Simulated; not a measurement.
All-electron atom: Ba IV in [Kr] 4d10 5s2 5p5. All-electron calculation, scalar-relativistic Kohn-Sham, BLYP, spin-polarised, spherical densities, point nucleus; open shells are filled with parallel spins first (spin-orbit coupling, left out, can overturn this in heavy ions). Program: a radial shooting solver on a logarithmic mesh with Libxc functionals.

Local quantities along the radius. ELF = 1/(1 + alpha^2) is the electron localisation function; alpha = (tau - tau_W)/tau_unif compares the Pauli kinetic energy density with that of the uniform gas (summed over spins); s = |grad rho|/(2 (3 pi^2)^(1/3) rho^(4/3)) is the reduced gradient. tau is taken from the large components.

r (bohr),ELF,alpha,s
0.001182,0.999,0.02377,0.7420
0.001355,0.999,0.02397,0.6984
0.001565,0.999,0.02435,0.6590
0.001792,0.999,0.02489,0.6274
0.00207,0.999,0.02568,0.5995
0.002372,0.999,0.02668,0.5777
0.002739,0.999,0.02807,0.5592
0.003138,0.999,0.02975,0.5457
0.003595,0.999,0.03190,0.5357
0.004152,0.999,0.03481,0.5290
0.004757,0.999,0.03836,0.5262
0.005494,0.998,0.04325,0.5268
0.006294,0.998,0.04932,0.5310
0.007269,0.997,0.05791,0.5393
0.008328,0.995,0.06894,0.5510
0.009618,0.993,0.08518,0.5677
0.01102,0.989,0.1070,0.5877
0.01262,0.981,0.1384,0.6119
0.01458,0.966,0.1880,0.6415
0.0167,0.937,0.2591,0.6718
0.01929,0.877,0.3749,0.7024
0.0221,0.774,0.5405,0.7227
0.02552,0.615,0.7909,0.7219
0.02924,0.460,1.083,0.6841
0.03377,0.350,1.361,0.5941
0.03869,0.321,1.453,0.4755
0.04433,0.365,1.320,0.3635
0.05119,0.478,1.045,0.2934
0.05865,0.608,0.8028,0.2830
0.06774,0.710,0.6388,0.3170
0.0776,0.749,0.5790,0.3740
0.08962,0.722,0.6199,0.4437
0.1027,0.622,0.7801,0.4977
0.1186,0.456,1.092,0.5033
0.1359,0.343,1.385,0.4249
0.1557,0.345,1.379,0.2981
0.1798,0.474,1.053,0.2190
0.2059,0.637,0.7551,0.2380
0.2378,0.743,0.5889,0.3277
0.2725,0.755,0.5691,0.4518
0.3147,0.648,0.7373,0.6031
0.3605,0.393,1.243,0.6922
0.4164,0.202,1.987,0.5460
0.477,0.261,1.683,0.2611
0.5465,0.532,0.9375,0.1803
0.6312,0.737,0.5980,0.2781
0.7231,0.764,0.5558,0.4223
0.8351,0.676,0.6930,0.5871
0.9568,0.488,1.024,0.7166
1.105,0.305,1.511,0.7350
1.266,0.288,1.571,0.6181
1.462,0.465,1.072,0.5377
1.675,0.688,0.6740,0.6117
1.919,0.791,0.5142,0.8075
2.216,0.785,0.5237,1.142
2.539,0.686,0.6761,1.635
2.932,0.465,1.072,2.491
3.36,0.211,1.933,3.915
3.88,0.052,4.257,6.839
4.445,0.009,10.73,12.68
5.134,0.001,35.37,26.92
5.882,0.000,136.8,61.24

On this mesh the ELF has minima near r = 0.039, 0.14, 0.42, 1.3 bohr, which separate the shells, and maxima near 0.078 (0.75), 0.27 (0.76), 0.72 (0.76), 1.9 (0.79).

Self-consistent cycle (total energy in hartree, residual of the potential): 1: -8129.230465, 9e+00; 2: -8133.104093, 5e+00; 3: -8134.383149, 4e-01; 4: -8134.390114, 2e-01; 5: -8134.391990, 3e-02; 6: -8134.392934, 2e-03; 7: -8134.392938, 6e-04; 8: -8134.392935, 8e-05; 9: -8134.392934, 3e-05; 10: -8134.392934, 3e-06; 11: -8134.392934, 9e-07; 12: -8134.392934, 8e-08; 13: -8134.392934, 5e-09.

The run behind this took 0.31 s on one thread (processor not recorded).
